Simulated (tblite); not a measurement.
C₃H₁₁NSi₂.
SMILES with atom numbers: `[H]/[N:1]=[CH:2]\[C@@H:3]([SiH3:4])[CH2:5][SiH3:6]` (hydrogens: H7 on N1; H8 on C2; H9 on C3; H10, H11, H12 on Si4; H13, H14 on C5; H15, H16, H17 on Si6)

Geometry (GFN2-xTB, Å), atoms numbered from 1 in this order:
```
atom  x, y, z in Å
N1    -0.8902    2.4146    0.2263
C2    -0.5132    1.3493   -0.3250
C3    -0.4243   -0.0156    0.2516
Si4   -2.0975   -0.8914   -0.1076
C5     0.7474   -0.8136   -0.3231
Si6    2.4378   -0.0822    0.1662
H7    -1.1355    2.3150    1.2123
H8    -0.2502    1.4291   -1.3779
H9    -0.3160    0.0637    1.3398
H10   -3.1819   -0.1203    0.4970
H11   -2.0266   -2.2294    0.4823
H12   -2.2740   -0.9889   -1.5557
H13    0.6562   -0.8497   -1.4110
H14    0.6852   -1.8476    0.0245
H15    3.4910   -0.8905   -0.4501
H16    2.5268    1.3055   -0.2851
H17    2.5580   -0.1359    1.6256
```

Computed with GFN2-xTB (tblite): harmonic, unscaled wavenumbers at the GFN2-xTB geometry, gas phase. Errors from tens to a few hundred cm⁻¹ against measured bands are possible. Modes of hydrogen on silicon can be 10 to 20 % off. One conformer, not necessarily the lowest.

Harmonic wavenumbers (cm⁻¹): 66.4, 84.3, 113.4, 117.6, 151.2, 211.4, 263.6, 303.9, 468.2, 505.0, 521.4, 537.4, 573.9, 672.8, 753.3, 767.4, 769.7, 777.2, 781.1, 790.1, 793.2, 795.8, 816.7, 993.9, 1080.4, 1102.5, 1115.4, 1128.5, 1235.1, 1255.2, 1314.8, 1359.3, 1480.1, 1715.7, 2253.5, 2266.6, 2268.3, 2284.4, 2285.5, 2291.0, 2907.6, 2952.2, 2969.8, 2985.3, 3296.0.

A = 2962, B = 1340, C = 983.6 MHz; mass 117.043 u (most abundant isotopes); point group C1, symmetry number 1.

What is the zero-point energy?

Half the sum of the wavenumbers: 27088 cm⁻¹ = 324.05 kJ/mol.

Give the ideal-gas entropy at 298.15 K and 1 bar in the rigid-rotor, harmonic-oscillator model (classical rotation).

Translation 168.25, rotation 120.50, vibration 117.13: S = 405.9 J/(mol K).

And Cp and H(298.15 K) − H(0)?

Cp = 159.59 J/(mol K), of which vibrations give 126.33 (their classical limit is 45 R = 374.2); H(298.15 K) − H(0) = 28.72 kJ/mol without the zero-point energy, 18.81 from vibrations.

What must be added to the electronic energy to get the Gibbs energy at 298.15 K and 1 bar?

ZPE + [H(298.15 K) − H(0)] − T·S = 324.05 + 28.72 − 121.01 = 231.76 kJ/mol.

Blend soft modes into free rotors: weight 1/[1 + (100 cm⁻¹/ν̃)⁴] for the oscillator and the rest for a rotor with moment μB/(μ + B), μ = h/(8π²ν), B = 10⁻⁴⁴ kg m². What vibrational entropy results?

110.06 J/(mol K) in place of 117.13, which changes −T·S at 298.15 K by +2.11 kJ/mol.

Hindered rotation and anharmonicity are outside this model. Other conformers, if any are populated, would add a mixing term that is left out. The structure is chiral; the term R ln 2 for an equal mix with its mirror image is left out.
